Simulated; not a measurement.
Reactions of CH₃ClO₂W, SMILES `[CH3][W](=[O])(=[O])[Cl]`.

Program: an electronic-structure code. Geometries: PBE0-D4/def2-TZVP. ΔE: electronic, gas phase. CCSD(T)/CBS adds triple-zeta CCSD(T) − MP2 to the extrapolated MP2 energy (def2 sets, frozen cores). def2 core potentials past Kr. For In, Ti, W outer-core shells are correlated without core-valence functions, which leaves a few kJ/mol of doubt a bond. Scalar relativity is left out up to krypton. Each species was taken in one conformer, which may not be the lowest.

Problem. Order these by ΔE at CCSD(T)/CBS, lowest first. (Best estimate.)
A. `[CH3][W](=[O])(=[O])[Cl]` + `C[O][Zn][CH3]` → `[CH3][W]([CH3])(=[O])=[O]` + `C[O][Zn][Cl]`
B. `[CH3][W](=[O])(=[O])[Cl]` + `[NH2][Ti]([OH])([OH])[OH]` → `[CH3][W](=[O])(=[O])[OH]` + `[NH2][Ti]([OH])([OH])[Cl]`
C. `[CH3][W](=[O])(=[O])[Cl]` + `B[C](=C)[AlH][F]` → `[O]=[W](=[O])([F])[Cl]` + `B[C](=C)[AlH][CH3]`
D. `[CH3][W](=[O])(=[O])[Cl]` + `[NH2][In]([F])[F]` → `[CH3][W]([NH2])(=[O])=[O]` + `[F][In]([F])[Cl]`
E. `[CH3][W](=[O])(=[O])[Cl]` + `CN([SiH3])[SiH2]F` → `[CH3][W](=[O])(=[O])[F]` + `CN([SiH3])[SiH2]Cl`

Solution. D (-39.7 kJ/mol), B (-16.6 kJ/mol), A (+8.2 kJ/mol), E (+47.2 kJ/mol), C (+78.9 kJ/mol).

Largest T1 diagnostic: 0.024, for `[NH2][Ti]([OH])([OH])[Cl]`.

Wall times of runs on species here: PBE0-D4/def2-TZVP vibrational analysis (14 runs), 33 s to 3.2 min each. They ran on 2 to 4 threads of various AMD EPYC, Arm Neoverse and Intel Xeon processors (where recorded), plus one NVIDIA H100 GPU for 2 of the runs. Some shared hosts and GPUs; development build.
